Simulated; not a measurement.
ZnMe(nPr) (C4H10Zn). Charge 0, multiplicity 1. Geometry PBE-D4/def2-SVP, basis def2-TZVP.

Cartesian coordinates in Å:
```
Zn 0.881 -0.540 1.259
C 2.454 -1.214 2.194
H 3.334 -0.557 2.034
H 2.729 -2.231 1.844
H 2.278 -1.275 3.289
C -0.700 0.137 0.321
C -0.503 0.411 -1.179
C -1.762 0.938 -1.876
H -1.038 1.068 0.833
H -1.531 -0.592 0.465
H -0.168 -0.517 -1.696
H 0.324 1.141 -1.329
H -2.103 1.890 -1.416
H -1.594 1.127 -2.957
H -2.600 0.215 -1.787
```

```
run  HOMO (eV)  LUMO (eV)
  A      -5.71      -0.69
  B      -5.57      -0.65
  C      -5.91      -0.35
  D      -9.43       2.25
  E      -6.81       0.04
```

Task: The runs used BLYP, HF, PBE, PBE0, r2SCAN. Estimate which is which.

Result: A PBE (0 % exact exchange); B BLYP (0 % exact exchange); C r2SCAN (0 % exact exchange); D HF (100 % exact exchange); E PBE0 (25 % exact exchange). Exact exchange lowers occupied and raises empty levels; among semilocal functionals meta-GGAs tend to open the gap a little, and such runs are hard to tell apart. The gap grows from 4.92 eV (BLYP) to 11.68 eV (HF).

Cost: 5 timed runs behind this (inputs of 15 atoms) took 1.1 to 1.9 s of wall time each (median 1.4 s), on 4 threads of Intel Xeon 6975P-C. Among them: PBE-D4/def2-TZVP single point, 1.4 s. The hosts were shared with other jobs. The program was a development build.
